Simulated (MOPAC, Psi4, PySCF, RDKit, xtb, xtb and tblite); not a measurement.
Two geometries of SMILES c1(CCCC)sccc1 (C₈H₁₂S), singlet, relaxed at GFN2-xTB with one dihedral held; other torsions can differ between them too.

Structure A

```
21

C     -2.9083     0.9458     0.0144
C     -1.5941     0.3065     0.4450
C     -1.1980    -0.8500    -0.4728
C      0.2970    -1.1799    -0.3799
C      1.1481    -0.0525    -0.8523
C      2.0525     0.6815    -0.1518
C      2.6727     1.6926    -0.9230
C      2.2280     1.7155    -2.2023
S      1.0441     0.5018    -2.4944
H     -3.7108     0.2107     0.0144
H     -3.1817     1.7519     0.6913
H     -2.8187     1.3554    -0.9892
H     -0.8091     1.0663     0.4177
H     -1.6727    -0.0499     1.4740
H     -1.4242    -0.5795    -1.5073
H     -1.7819    -1.7383    -0.2256
H      0.5616    -1.4078     0.6554
H      0.4993    -2.0680    -0.9856
H      2.2742     0.5076     0.8866
H      3.4135     2.3691    -0.5354
H      2.5159     2.3689    -3.0016
```

Structure B

```
21

C     -2.9182     0.9428     0.0172
C     -1.5954     0.3168     0.4423
C     -1.1954    -0.8558    -0.4627
C      0.3076    -0.8746    -0.7695
C      0.7347     0.3374    -1.5227
C      1.6118     1.3058    -1.1479
C      1.7640     2.3294    -2.1128
C      0.9957     2.1264    -3.2097
S      0.0712     0.6804    -3.0900
H     -3.7181     0.2054     0.0414
H     -3.1857     1.7603     0.6830
H     -2.8421     1.3349    -0.9946
H     -0.8208     1.0860     0.3942
H     -1.6612    -0.0163     1.4795
H     -1.7300    -0.7760    -1.4122
H     -1.4800    -1.8036    -0.0037
H      0.8762    -0.9268     0.1620
H      0.5352    -1.7691    -1.3567
H      2.1399     1.2919    -0.2105
H      2.4158     3.1756    -1.9875
H      0.9068     2.7330    -4.0888
```

Q: Which is lower in energy at the level B3LYP-D3(BJ)/def2-SVP // GFN2-xTB run with Psi4, and by how much?

A: A is lower, by 1.33 kcal/mol (dihedral C1–C2–C3–C4: 160° in A, 140° in B).

E(B) − E(A) in kcal/mol at the other levels, on the same two geometries: GFN2-xTB (xtb and tblite) 1.09; MMFF94 // GFN2-xTB (RDKit) 2.11; B3LYP/def2-SVP // GFN2-xTB (Psi4) 1.57; PBE/def2-SVP // GFN2-xTB (Psi4) 1.52; PBE-D3(BJ)/def2-SVP // GFN2-xTB (Psi4) 1.36; UFF // GFN2-xTB (RDKit) 2.06; PM7, restricted, heats of formation // GFN2-xTB (MOPAC) 0.67; AM1, restricted, heats of formation // GFN2-xTB (MOPAC) 0.92; GFN1-xTB // GFN2-xTB (xtb) 0.87; restricted B3LYP/6-31G*, spherical d, density fitting // GFN2-xTB (PySCF) 1.58; restricted MP2 (frozen core)/3-21G // GFN2-xTB (PySCF) 1.54; restricted MP2 (frozen core)/6-31G*, spherical d // GFN2-xTB (PySCF) 1.43.
